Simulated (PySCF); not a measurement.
Isomers of C5H9BO2, from PBE0-D3(BJ)/def2-SVP geometry optimisation, gas phase (PySCF 2.14.0). One conformer each, no zero-point energy, no frequencies.

**Question.** Which isomer lies lower at this level?
A. `CB1(C)OC=CC=O->1` (BMe2(malonaldehydate)): A = 3180, B = 1862, C = 1665 MHz, dipole 3.87 D
B. `[CH3:1][B:2]([CH3:3])[C@H:4]1[CH2:5][O:6][C:7]1=[O:8]` with C1–B2–C4–C5 -160°: A = 2988, B = 1665, C = 1175 MHz, dipole 4.14 D

**Answer.** A. That is BMe2(malonaldehydate), `CB1(C)OC=CC=O->1`, 31.0 kcal/mol below the other.

```
           SMILES                                          mapped SMILES      E (Eh)  relative (kcal/mol)  relative (kJ/mol)  dipole (D)
 CB1(C)OC=CC=O->1                                                      –  -370.61297                  0.0                0.0        3.87
CB(C)[C@H]1COC1=O  [CH3:1][B:2]([CH3:3])[C@H:4]1[CH2:5][O:6][C:7]1=[O:8]  -370.56356                 31.0              129.7        4.14
```

Cost: of two timed runs behind this (PBE0-D3(BJ)/def2-SVP geometry optimisation; inputs of 17 atoms), the shorter took 2.1 min of wall time and the longer 2.8 min, on one thread of Intel Xeon 6975P-C (where recorded). Some hosts were shared, so the times are rough.
